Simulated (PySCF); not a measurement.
Computed with B3LYP-D3(BJ)/def2-TZVP run with PySCF. All species are isolated molecules in the gas phase. One relaxed conformer stands for a flexible species; it need not be the lowest. B3LYP has the VWN-RPA correlation part, as in Gaussian. Excitations are Tamm–Dancoff values on a coarser integration grid. The basis has no diffuse functions, so Rydberg states are missing or too high.

Reference species (SMILES): `C1C(C1)N` (neutral, multiplicity 1).

| Property | Result |
|---|---|
| HOMO–LUMO gap | 7.61 eV |
| HOMO | -6.65 eV |
| T1 excitation (TDA) | 6.08 eV |

Changed species: `COC1CC1` (C–O–C–C torsion 83°) (X = methoxy; the reference has X = amino).

Task: Give the shifts of the HOMO–LUMO gap, HOMO and T1 excitation (TDA).

Result: the HOMO–LUMO gap rises by 0.55 eV, to 8.16 eV; the HOMO falls by 0.32 eV, to -6.97 eV; the T1 excitation (TDA) goes up by 0.86 eV, to 6.94 eV.
